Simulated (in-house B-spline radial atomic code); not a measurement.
Ionisation energies along the 18-electron series, configuration [Ne] 3s2 3p6, as differences of self-consistent energies. NIST's values go from ground level to ground level; the uncertainty of those that are theory runs from under 0.1 % in few-electron ions to several per cent in heavy many-electron ones. Computed with a B-spline radial code for spherical atoms: non-relativistic Hartree-Fock, average of the configuration, point nuclei.

For ions that NIST doesn't list, the configuration is carried over from the isoelectronic series.

This level leaves out relativity, spin-orbit splitting included, which matters for heavy ions.

```json
{"ion": "Ds92+", "configuration after": "[Ne] 3s2 3p5", "ionisation energy (eV)": "14277.8", "IE/(q+1)² (eV)": "1.6508", "-ε less Coulomb ΔSCF (eV)": "1.0316", "tabulated value (eV)": "14800", "tabulated kind": "tabulated theory", "computed minus tabulated (eV)": "-522"}
{"ion": "Rg93+", "configuration after": "[Ne] 3s2 3p5", "ionisation energy (eV)": "14573.6", "IE/(q+1)² (eV)": "1.6493", "-ε less Coulomb ΔSCF (eV)": "1.0318", "tabulated value (eV)": "-", "tabulated kind": "-", "computed minus tabulated (eV)": "-"}
{"ion": "Cn94+", "configuration after": "[Ne] 3s2 3p5", "ionisation energy (eV)": "14872.4", "IE/(q+1)² (eV)": "1.6479", "-ε less Coulomb ΔSCF (eV)": "1.0319", "tabulated value (eV)": "-", "tabulated kind": "-", "computed minus tabulated (eV)": "-"}
{"ion": "Fl96+", "configuration after": "[Ne] 3s2 3p5", "ionisation energy (eV)": "15479.1", "IE/(q+1)² (eV)": "1.6451", "-ε less Coulomb ΔSCF (eV)": "1.0321", "tabulated value (eV)": "-", "tabulated kind": "-", "computed minus tabulated (eV)": "-"}
{"ion": "Mc97+", "configuration after": "[Ne] 3s2 3p5", "ionisation energy (eV)": "?", "IE/(q+1)² (eV)": "?", "-ε less Coulomb ΔSCF (eV)": "?", "tabulated value (eV)": "-", "tabulated kind": "-", "computed minus tabulated (eV)": "-"}
{"ion": "Lv98+", "configuration after": "[Ne] 3s2 3p5", "ionisation energy (eV)": "16097.8", "IE/(q+1)² (eV)": "1.6425", "-ε less Coulomb ΔSCF (eV)": "1.0324", "tabulated value (eV)": "-", "tabulated kind": "-", "computed minus tabulated (eV)": "-"}
{"ion": "Ts99+", "configuration after": "[Ne] 3s2 3p5", "ionisation energy (eV)": "?", "IE/(q+1)² (eV)": "?", "-ε less Coulomb ΔSCF (eV)": "?", "tabulated value (eV)": "-", "tabulated kind": "-", "computed minus tabulated (eV)": "-"}
{"ion": "Og100+", "configuration after": "[Ne] 3s2 3p5", "ionisation energy (eV)": "16728.7", "IE/(q+1)² (eV)": "1.6399", "-ε less Coulomb ΔSCF (eV)": "1.0326", "tabulated value (eV)": "-", "tabulated kind": "-", "computed minus tabulated (eV)": "-"}
```

Q: Fill in the row of Mc97+.

A: ionisation energy (eV): 15786.9; IE/(q+1)² (eV): 1.6438; -ε less Coulomb ΔSCF (eV): 1.0323.

Q: Fill in the row of Ts99+.

A: ionisation energy (eV): 16411.7; IE/(q+1)² (eV): 1.6412; -ε less Coulomb ΔSCF (eV): 1.0325.

Run times: 16 timed runs behind this took 0.02 to 0.09 s of wall time each (median 0.04 s), on one thread (processor not recorded).
